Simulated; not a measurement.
Results of a calculation; reference values are marked as such.
Task: Coherent X-ray form factor from a spherical all-electron density. Code: a radial shooting solver on a logarithmic mesh with Libxc functionals. Model: scalar-relativistic Kohn-Sham, r2SCAN, spin-polarised, spherical densities, finite nucleus; meta-GGA in the generalised Kohn-Sham scheme; Fermi nuclear charge, rms radius of each element as measured or else 0.836 A^(1/3) + 0.57 fm.

sin(theta)/lambda (1/angstrom)  f0 (electrons)
0.05                                    96.794
0.1                                     93.618
0.15                                    89.319
0.2                                     84.543
0.25                                    79.679
0.3                                     74.976
0.4                                     66.585
0.5                                     59.703
0.6                                     54.051
0.8                                     45.257
1                                       38.714
1.25                                    32.475
1.5                                     27.452
2                                       19.885

The species is in the configuration that NIST lists as its ground one. Which atom or ion scatters so?

Result: The einsteinium ion Es+, [Rn] 5f11 7s1. Extrapolating in s^2 from the first two rows gives f0(0) = 97.9, near the electron count 98; among species with that count, the fall with angle is slower the higher Z, and the table is that of Z = 99; from so few rows the species is fixed only to a neighbour or two.

Run time: the run behind this needed 0.43 s of wall time on one thread (processor not recorded).
